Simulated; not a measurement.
Several starts with the same atoms were relaxed. Si(Me)4, drawn as C[Si](C)(C)C. Multiplicity 1 throughout.

Atoms are numbered as in this geometry, which each start damages in one way:

```xyz
17

C     -0.3936    -1.2147    -1.4191
Si     0.0002    -0.0025     0.0021
C     -0.0015     1.7854    -0.6678
C     -1.3247    -0.1623     1.3649
C      1.7204    -0.4096     0.7224
H     -1.3678    -1.0124    -1.8544
H     -0.3982    -2.2439    -1.0724
H      0.3413    -1.1429    -2.2155
H      0.2292     2.5015     0.1157
H     -0.9707     2.0522    -1.0788
H      0.7342     1.9151    -1.4559
H     -2.3131     0.0779     0.9847
H     -1.3664    -1.1710     1.7659
H     -1.1226     0.5092     2.1943
H      1.7582    -1.4221     1.1132
H      2.4953    -0.3231    -0.0337
H      1.9798     0.2633     1.5343
```
Charge 0, spin multiplicity 1.

Calculation: B3LYP (VWN5)/def2-TZVP, restricted.

```tsv
	start	first stationary point	final structure	point group	ΔE (kcal/mol)
A	all coordinates scaled by 1.25	minimum	same bonds	Td	0.0
B	all coordinates scaled by 0.88	minimum	same bonds	Td	0.0
C	bond C1-H6 stretched by 0.5 A	minimum	same bonds	Td	0.0
D	positions of Si2 and C5 exchanged	minimum	CC(C)(C)[SiH3]	C3v	34.4
E	positions of Si2 and C3 exchanged	minimum	CC(C)(C)[SiH3]	C3v	34.4
F	bond C4-H13 stretched by 1.4 A	minimum	same bonds	Td	0.0
```

ΔE is the electronic energy of the final structure above the lowest one found. Bonds are judged by distance (1.2 times the sum of covalent radii, 1.32 for bridging hydrogen, 1.5 where pieces are held stiffly; atoms across a flat four-ring of two O, N, S or halogen bridges, and doubly bridged s-block atoms, are not joined). An optimiser finds the nearest stationary point, so a lower structure may exist.
